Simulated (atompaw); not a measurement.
## Building the PAW (atompaw) potential for berkelium (PBE, scalar-relativistic).

The input file (atompaw 4.2.0.5):

```
Bk 97
GGA-PBE scalarrelativistic loggrid 2001 logderivrange -7 5 301
7 7 6 5 0 0
7 0 0
7 1 0
6 2 1
5 3 8
0 0 0
c
c
c
c
c
v
v
c
c
c
c
v
v
c
c
c
v
c
c
2
3.00 3.00 2.30 2.20
n
n
y
-0.75
n
custom polynom vanderbiltortho sinc
3 0 troulliermartins
2.00
2.35
3.00
3.00
3.00
3.00
PWSCFOUT
UPFDX 0.0125d0 UPFXMIN -7.d0 UPFZMESH 97.d0
END
```

Command:

```bash
atompaw < Bk.input > Bk.log
```

The program printed (summary file):

```
Completed calculations for Bk (AE)

 Exchange-correlation type: GGA, Perdew-Burke-Ernzerhof

 Radial integration grid is logarithmic
 r0 =   7.1773326E-05 h =   6.9620126E-03   n =      2001 rmax =   8.0000000E+01

 Scalar relativistic calculation

 AEatom converged in  39 iterations
   nz     =  97.00
   delta  =       5.325580500936E-15

 All Electron Orbital energies:
  n  l      occupancy      energy
  1  0      2.0000000E+00 -9.7305734E+03
  2  0      2.0000000E+00 -1.8582312E+03
  3  0      2.0000000E+00 -4.7806037E+02
  4  0      2.0000000E+00 -1.2653051E+02
  5  0      2.0000000E+00 -2.9771250E+01
  6  0      2.0000000E+00 -5.3047669E+00
  7  0      0.0000000E+00 -1.1852452E+00
  2  1      6.0000000E+00 -1.5109926E+03
  3  1      6.0000000E+00 -3.8297295E+02
  4  1      6.0000000E+00 -9.5574202E+01
  5  1      6.0000000E+00 -1.9962800E+01
  6  1      6.0000000E+00 -2.9816049E+00
  7  1      0.0000000E+00 -7.7986175E-01
  3  2      1.0000000E+01 -3.0773838E+02
  4  2      1.0000000E+01 -6.6942851E+01
  5  2      1.0000000E+01 -1.0322263E+01
  6  2      1.0000000E+00 -1.0697997E+00
  4  3      1.4000000E+01 -3.7442506E+01
  5  3      8.0000000E+00 -1.5886806E+00

 Total energy
   Total                    :   -64153.09768850970431

 ---
 Completed calculations for Bk (SC)

 Exchange-correlation type: GGA, Perdew-Burke-Ernzerhof

 Radial integration grid is logarithmic
 r0 =   7.1773326E-05 h =   6.9620126E-03   n =      2001 rmax =   8.0000000E+01

 Scalar relativistic calculation

 SCatom converged in   6 iterations
   nz     =  97.00
   delta  =       9.091174528042E-16

 Valence Electron Orbital energies:
  n  l      occupancy      energy
   6  0      2.0000000E+00 -5.3047669E+00
   7  0      0.0000000E+00 -1.1852452E+00
   6  1      6.0000000E+00 -2.9816049E+00
   7  1      0.0000000E+00 -7.7986175E-01
   6  2      1.0000000E+00 -1.0697997E+00

 Total energy
   Total                    :   -64153.09768851762055
   Valence                  :    -1096.09174388960082

 PAW parameters:
       lmax =            2
         rc =    3.0128780282955314
        irc =         1530
   rc_shape =    3.0128780282955314
    rc_vloc =    2.3125066920165942
    rc_core =    2.2025074163241354
   Vloc: Norm-conserving Troullier-Martins with l= 3;e=   0.0000E+00
   Projector type: polynomial pseudization + Vanderbilt ortho.
   Sinc^2 compensation charge shape zeroed at rc

 Number of basis functions     6
 No.   n  nodes  l      Energy         Cp coeff         Occ
  1    6    5    0   -0.5304767E+01 -0.1750455E+00  0.2000000E+01
  2    7    6    0   -0.1185245E+01 -0.1241822E+01  0.0000000E+00
  3    6    4    1   -0.2981605E+01 -0.1238434E+01  0.6000000E+01
  4    7    5    1   -0.7798618E+00  0.1694403E+02  0.0000000E+00
  5    6    3    2   -0.1069800E+01  0.5502260E+03  0.1000000E+01
  6  999    4    2   -0.7500000E+00  0.5264923E+02  0.0000000E+00

 Eigenvalues of overlap operator (in the basis of projectors):
    1        2.19835813E-01
    2        3.78024131E-01
    3        1.73193200E+00
    4        1.05357080E+01
    5        2.51542335E+03
    6        8.99440418E+03

 Orbital leakage outside PAW augmentation regions
   orb  is_core?  %out_of_sphere
   1 0    T           0.00
   2 0    T           0.00
   3 0    T          -0.00
   4 0    T          -0.00
   5 0    T           0.00
   6 0    F           0.15
   7 0    F          57.60
   2 1    T           0.00
   3 1    T          -0.00
   4 1    T           0.00
   5 1    T           0.00
   6 1    F           1.97
   7 1    F          84.91
   3 2    T          -0.00
   4 2    T          -0.00
   5 2    T           0.00
   6 2    F          28.50
   4 3    T           0.00
   5 3    T           0.92

 Summary of PAW energies
   Total valence energy     :  -1096.09174340192408
   Smooth energy            :    -34.19535559392703
   One center               :  -1061.89638780799714
   Smooth kinetic           :     13.22295453227498
   Vloc energy              :    -39.76065694874821
   Smooth exch-corr         :    -10.67807836173518
   One-center xc            :  -1028.47989430246412
```

Note: ghost state, extra bound levels that the all-electron valence spectrum of the same l lacks: s at -235.6 eV. A true bound ghost makes a file unfit for plane-wave use.

The run took about 13 s on one core of a shared server CPU.
